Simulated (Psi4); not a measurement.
Rb (SMILES [Rb]), doublet (core potentials on Rb).

The Psi4 input:
```
memory 2 GB

molecule {
0 2
  Rb    0.00000000    0.00000000    0.00000000
}

set basis def2-sv(p)
set reference uks

energy('pw6b95')
print_variables()
```

Question: What total energy does PW6B95/def2-SV(P) run with Psi4 give, with the core potential on Rb?

Answer: -24.0802 hartree

Question: Give the number of basis functions at the level PW6B95/def2-SV(P).

Answer: 24

The energy belongs to the state on which the SCF converged, which isn't shown to be the lowest.
